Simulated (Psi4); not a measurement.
Psi4 was given this input:
```
memory 2 GB

molecule mol {
1 1
  Se   -0.058514    0.137077    0.360847
  F    -1.115519   -0.927930   -0.360312
  F     0.035095    1.144710   -0.961076
  F     1.301475   -0.734626   -0.041812
}

set basis pcseg-1
set reference rks

energy('pbe')
print_variables()
```

Q: What does this run give for the total energy, nuclear repulsion energy, number of basis functions?

A: 
total energy: -2699.7170 Eh
nuclear repulsion energy: 344.3785 Eh
number of basis functions: 69
